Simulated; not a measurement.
Reactions of `FBN[CH2][SnH3]`.

Calculated with an electronic-structure code (gas phase, PBE0-D4/def2-TZVP geometries, no zero-point term in ΔE). CCSD(T)/CBS is the MP2 limit (def2-TZVPP, def2-QZVPP) plus CCSD(T) − MP2 in def2-TZVPP, frozen cores. This one scheme is used for every species, atoms too. DFT in def2-TZVPP. B3LYP here is the variant with VWN-RPA as its local correlation; programs differ in this. No spin–orbit coupling; open shells (•) take unrestricted orbitals. Spin–orbit coupling would lower the free atoms: a little for B, C, F; strongly for Sn. Elements past krypton have def2 core potentials. For Sn outer-core shells are correlated without core-valence functions, so the limit isn't a true one: a few kJ/mol of doubt a bond, and 10 to 20 or more in all where bonds break to atoms. One conformer a species, not always the lowest. Close contacts that the SMILES don't draw, and that count in the energies: F···Al 2.04 Å in `[OH][AlH][S]BF`.

```
                                                               reaction  B3LYP-D4 (eV)  PBE0-D4 (eV)  MP2/CBS(def2) (eV)
 `FBN[CH2][SnH3]` + `[OH][AlH][SH]` → `[OH][AlH][S]BF` + `N[CH2][SnH3]`           0.66          0.56                0.49
          `FBN[CH2][SnH3]` + `C=C=C(O)F` → `C=C=[C](F)[SnH3]` + `OCNBF`          -0.05          0.01               -0.06
`FBN[CH2][SnH3]` + `O[Si](Cl)(Cl)Cl` → `Cl[Si](Cl)(Cl)[SnH3]` + `OCNBF`           1.17          1.09                1.34
                      `FBN[CH2][SnH3]` + `OCO` → `OC[O][SnH3]` + `CNBF`          -0.39         -0.31               -0.36
                  `FBN[CH2][SnH3]` + `C#CC` → `C#CBF` + `CN[CH2][SnH3]`           1.51          1.53                1.50
                              `FBN[CH2][SnH3]` + H₂ → `CNBF` + `[SnH4]`          -0.52         -0.55               -0.36
                      `FBN[CH2][SnH3]` → B• + C• + F• + 7 H• + N• + Sn•          42.94         42.79               43.24
          `FBN[CH2][SnH3]` + `CN[SiH3]` → `FBN[SiH3]` + `CN[CH2][SnH3]`          -0.02         -0.03               -0.08
          `FBN[CH2][SnH3]` + `CO[SiH3]` → `FBO[SiH3]` + `CN[CH2][SnH3]`          -0.33         -0.35               -0.43
                                `FBN[CH2][SnH3]` → `[CH3][SnH2][B](N)F`          -0.73         -0.79               -0.86
```

**Question.** Give the CCSD(T)/CBS values in the same order. (Best estimate.)

**Answer.** The calculation gave: 0.52, -0.08, 1.27, -0.37, 1.47, -0.45, 42.91, -0.07, -0.40, -0.82 eV.

Largest T1 diagnostic: 0.015, for `C#CBF`.

Wall times of runs on species here (2 to 13 atoms): PBE0-D4/def2-TZVPP single point (22 runs), 0.05 to 12 s each on 2 to 4 threads; B3LYP-D4/def2-TZVPP single point (22 runs), 0.1 to 18 s each on 2 to 4 threads; CCSD(T)/def2-QZVPP single point (4 runs), 0.15 to 10 s each on 2 threads, plus one NVIDIA H100 GPU for 3 of the runs; PBE0-D4/def2-TZVP relaxation (22 runs), 0.15 to 98 s each on 2 to 4 threads; CCSD(T)/def2-TZVPP single point (22 runs), 0.1 s to 14 min each on 2 to 4 threads, plus one NVIDIA H100 GPU for 2 of the runs; PBE0-D4/def2-TZVP vibrational analysis (16 runs), 0.15 s to 6.9 min each on 2 to 4 threads. They ran on various AMD EPYC, Arm Neoverse and Intel Xeon processors (where recorded). Some hosts and some GPUs were shared, and the program was a development build.
